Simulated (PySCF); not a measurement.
C2H6AlN, singlet (PBE0/def2-SVP optimised geometry):

```
10

Al    -0.431    -0.101     0.000
H     -1.173     1.322     0.000
H     -1.173    -1.322     0.729
H      1.173    -0.101     0.000
C     -1.176    -1.312    -4.414
C     -0.942    -0.935    -3.037
N     -0.757    -0.635    -1.941
H     -1.679    -0.490    -4.944
H     -1.811    -2.208    -4.451
H     -0.217    -1.527    -4.908
```

Calculation: PBE0/def2-TZVP (PySCF).

Task: What are the frontier orbital energies and the dipole moment?

Result: HOMO-2 -9.59 eV, HOMO-1 -7.16 eV, HOMO -7.16 eV, LUMO -0.86 eV, LUMO+1 -0.86 eV; dipole moment 8.37 D.

On the same geometry PBE/def2-TZVP in PySCF gives HOMO-2 -8.15 eV, HOMO-1 -5.96 eV, HOMO -5.96 eV, LUMO -1.91 eV, LUMO+1 -1.91 eV; dipole moment 8.07 D.

Meta-Löwdin charges at PBE0/def2-TZVP: Al1 0.22, H2 -0.17, H3 -0.17, H4 -0.17, C5 -0.36, C6 0.22, N7 -0.11, H8 0.18, H9 0.18, H10 0.18.
